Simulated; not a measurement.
Frontier orbitals of `O=C1N[Si](F)(Cl)O1`.

```xyz
8

O    -1.546    0.055    1.868
C    -0.854    0.023    0.909
N     0.483   -0.314    0.728
Si    0.309    0.039   -0.930
F     0.434   -1.158   -1.938
Cl    1.315    1.581   -1.718
O    -1.236    0.348   -0.399
H     1.096   -0.574    1.479
```

Total charge 0; spin multiplicity 1. The structure was optimised at the PBE0-D4/def2-TZVP level. Basis def2-TZVPP.

```
functional  HOMO (eV)  LUMO (eV)
       PBE      -7.21      -1.10
```

Task: Give HOMO and LUMO (eV) with LDA (SPW92), revPBE, BLYP, r2SCAN, B97M-V, PBE0, B3LYP, r2SCANh, r2SCAN0, HSE06 (plane-wave form), BHLYP, CAM-B3LYP, LC-ωPBE, ωB97X-V, ωB97M-V, HF. (Estimate.)

Result: the program gave:
```csv
functional,HOMO,LUMO
LDA (SPW92),-7.46,-1.40
revPBE,-7.12,-0.96
BLYP,-7.10,-1.03
r2SCAN,-7.56,-0.60
B97M-V,-7.62,-0.67
PBE0,-8.88,-0.11
B3LYP,-8.60,-0.43
r2SCANh,-8.19,-0.27
r2SCAN0,-9.14,0.20
HSE06 (plane-wave form),-8.48,-0.49
BHLYP,-10.49,0.77
CAM-B3LYP,-10.36,0.86
LC-ωPBE,-11.71,2.23
ωB97X-V,-11.34,2.03
ωB97M-V,-11.28,1.67
HF,-12.71,3.06
```

B3LYP here is the variant with VWN-RPA as its local correlation; programs differ in this. LC-ωPBE has ω = 0.4 bohr⁻¹. Positive LUMOs are unbound and depend on the basis.

Wall times of runs on this molecule (8 atoms): LC-wPBE/def2-TZVPP single point, 2.6 s; PBE0-D4/def2-TZVPP single point, 3.3 s; wB97X-V/def2-TZVPP single point, 7 s; wB97M-V/def2-TZVPP single point, 12 s; PBE0-D4/def2-TZVP relaxation, 41 s; PBE0-D4/def2-TZVP vibrational analysis, 2.4 min. They ran on 4 threads of Arm Neoverse V2. The hosts were shared, and the program was a development build.
